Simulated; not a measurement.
All-electron atom: Sc V in [He] 2s2 2p5 3s2 3p5 3d1 (not the ground configuration). All-electron calculation, scalar-relativistic Kohn-Sham, RPBE, spin-polarised, spherical densities, point nucleus; open shells are filled with parallel spins first. Program: a radial shooting solver on a logarithmic mesh with Libxc functionals.

X-ray form factor f0, the Fourier transform of the density (f0(0) = 17):

sin(theta)/lambda (1/angstrom)  f0 (electrons)
0.05                                    16.801
0.1                                     16.228
0.15                                    15.352
0.2                                     14.271
0.25                                    13.091
0.3                                     11.907
0.4                                      9.793
0.5                                      8.211
0.6                                      7.139
0.8                                      5.911
1                                        5.088
1.25                                     4.117
1.5                                      3.241
2                                        2.073

The run behind this took 0.14 s of wall time on one thread (processor not recorded).
